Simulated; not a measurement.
`C[SiH2][O][GeH2][CH3]` + `[OH][GeH3]` → `C[O][GeH3]` + `C[SiH2][O][GeH3]`  (substitution at a C–Ge bond)

Program: an electronic-structure code. Geometries: PBE0-D4/def2-TZVP. ΔE: electronic, gas phase. CCSD(T)/CBS adds triple-zeta CCSD(T) − MP2 to the extrapolated MP2 energy (def2 sets, frozen cores). DFT in def2-TZVPP. B3LYP here is the variant with VWN-RPA as its local correlation; programs differ in this. For Ge outer-core shells are correlated without core-valence functions, which leaves a few kJ/mol of doubt a bond. Scalar relativity is left out up to krypton. One conformer a species, not always the lowest.

`C[SiH2][O][GeH2][CH3]`:

```xyz
15

C     1.342    0.591   -1.629
Si    1.470    1.134    0.151
O     0.098    0.818    0.983
Ge   -0.740   -0.688    1.428
C    -2.166   -0.970    0.140
H     0.501    1.078   -2.129
H     2.255    0.850   -2.173
H     1.207   -0.491   -1.705
H     2.629    0.437    0.782
H     1.702    2.601    0.221
H    -1.271   -0.464    2.853
H     0.295   -1.833    1.404
H    -1.748   -1.103   -0.858
H    -2.746   -1.857    0.400
H    -2.830   -0.105    0.132
```

`[OH][GeH3]`:

```xyz
6

O    -0.307    0.418   -1.270
Ge    0.047   -0.292    0.326
H    -0.153    1.365   -1.296
H    -0.259   -1.782    0.154
H    -0.855    0.349    1.398
H     1.527   -0.059    0.688
```

`C[O][GeH3]`:

Cartesian coordinates in Å:
```
C -1.038 0.411 0.799
O 0.000 0.887 -0.021
Ge 1.050 -0.313 -0.810
H -1.577 1.274 1.198
H -0.661 -0.177 1.647
H -1.754 -0.210 0.244
H 1.736 -1.168 0.274
H 2.057 0.513 -1.615
H 0.188 -1.216 -1.715
```

`C[SiH2][O][GeH3]`:

Cartesian coordinates in Å:
```
C 0.716 0.940 -1.912
Si 0.813 0.108 -0.254
O -0.706 -0.134 0.308
Ge -1.369 -0.860 1.784
H 0.167 0.320 -2.625
H 1.719 1.114 -2.310
H 0.207 1.904 -1.833
H 1.582 0.953 0.707
H 1.528 -1.198 -0.368
H -2.892 -0.757 1.646
H -0.856 -0.064 2.996
H -0.908 -2.326 1.861
```

| level | ΔE (kcal/mol) |
| --- | --- |
| B3LYP-D4 | 20.4 |
| ωB97X-V | 20.6 |
| ωB97M-V | 21.6 |
| B2PLYP | 21.0 |
| MP2/def2-TZVPP | 23.9 |
| CCSD(T)/def2-TZVPP | 22.1 |
| SCS-MP2/def2-QZVPP | 22.4 |
| MP2/CBS(def2) | 24.5 |

Problem. What does CCSD(T)/CBS give? (Best estimate.)

Solution. The calculation gave: +22.7 kcal/mol. The listed levels differ from it by -2.3, -2.1, -1.1, -1.7, 1.2, -0.6, -0.3, 1.8 kcal/mol.

Largest T1 diagnostic among the species: 0.011.

In def2-TZVPP, CCSD(T) changes the Hartree–Fock value by +3.7 kcal/mol (the triples alone add +0.3 kcal/mol) and MP2 changes it by +5.4 kcal/mol. The D4 term adds +0.8 kcal/mol with B3LYP and +0.5 kcal/mol with PBE0; it sums over pairs of atoms, weighted by their polarisabilities, and B3LYP, whose exchange is more repulsive, gets the larger term.

CCSD(T)/CBS has its own doubt, a few kJ/mol and more with outer-core shells, so smaller differences from it don't rank the levels.

Wall times of runs on species here (6 to 15 atoms): PBE0-D4/def2-TZVPP single point (4 runs), 0.4 to 6 s each on 2 to 4 threads, plus one NVIDIA H100 GPU for one of the runs; B97M-V/def2-TZVPP single point (3 runs), 1.1 to 11 s each on 2 to 4 threads; wB97M-V/def2-TZVPP single point (4 runs), 1.3 to 13 s each on 2 to 4 threads, plus one NVIDIA H100 GPU for one of the runs; MP2/def2-QZVPP single point (3 runs), 11 to 26 s each on 2 to 4 threads, plus one NVIDIA H100 GPU for one of the runs; CCSD(T)/def2-TZVPP single point (4 runs), 2.5 s to 4 min each on 2 to 4 threads, plus one NVIDIA H100 GPU for one of the runs; PBE0-D4/def2-TZVP vibrational analysis (3 runs), 11 s to 2.5 min each on 2 to 4 threads. They ran on various AMD EPYC, Arm Neoverse and Intel Xeon processors (where recorded). Some hosts and some GPUs were shared with other jobs. The program was a development build.
